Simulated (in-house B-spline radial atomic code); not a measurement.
**Ionising Rf⁶⁺ with different functionals**

Computed with a radial B-spline atomic code at the basis-set limit: scalar-relativistic (spin-free X2C) Hamiltonian, Fermi nucleus of rms radius 5.95324 fm, spin-polarised at highest spin, spherical fractional occupations for the functionals, and exact exchange of hybrids averaged over the configuration. The ionisation energy is the difference of two self-consistent energies, [Rn] 5f12 → [Rn] 5f11, without Breit or QED terms; ε is the level of the shell that loses the electron (its least bound occupied spin orbital). There is no spin-orbit coupling in this Hamiltonian.

```json
{"method": "PBE0", "rung": "global hybrid", "ΔSCF (eV)": "104.62", "-ε(5f) (eV)": "97.61"}
{"method": "B3LYP", "rung": "global hybrid", "ΔSCF (eV)": "104.59", "-ε(5f) (eV)": "96.92"}
{"method": "TPSSh", "rung": "global hybrid", "ΔSCF (eV)": "104.67", "-ε(5f) (eV)": "95.68"}
{"method": "BHandHLYP", "rung": "global hybrid", "ΔSCF (eV)": "104.00", "-ε(5f) (eV)": "100.34"}
{"method": "r2SCAN0", "rung": "global hybrid", "ΔSCF (eV)": "104.66", "-ε(5f) (eV)": "97.71"}
{"method": "B97-1", "rung": "global hybrid", "ΔSCF (eV)": "104.63", "-ε(5f) (eV)": "97.07"}
{"method": "HSE06", "rung": "range-separated hybrid", "ΔSCF (eV)": "104.56", "-ε(5f) (eV)": "97.14"}
{"method": "wB97X", "rung": "range-separated hybrid", "ΔSCF (eV)": "104.45", "-ε(5f) (eV)": "99.88"}
{"method": "CAM-B3LYP", "rung": "range-separated hybrid", "ΔSCF (eV)": "104.49", "-ε(5f) (eV)": "98.87"}
{"method": "LC-wPBE", "rung": "range-separated hybrid", "ΔSCF (eV)": "104.69", "-ε(5f) (eV)": "99.94"}
```

Among the functionals, which spreads more, the ΔSCF values or the orbital energies?

The orbital energies: ΔSCF values span about 0.69 eV and the orbital energies 4.66 eV; here energy differences depend much less on the functional than eigenvalues do.

How do they compare with the NIST value?

NIST lists 102 eV ± 2 (tabulated theory, ground level to ground level). Errors run from +2.00 to +2.69 eV; all lie within about twice that uncertainty, so the table can't rank the methods.

Timing: 10 timed runs behind this took 0.8 to 5.6 s of wall time each (median 1.1 s), on one thread (processor not recorded).
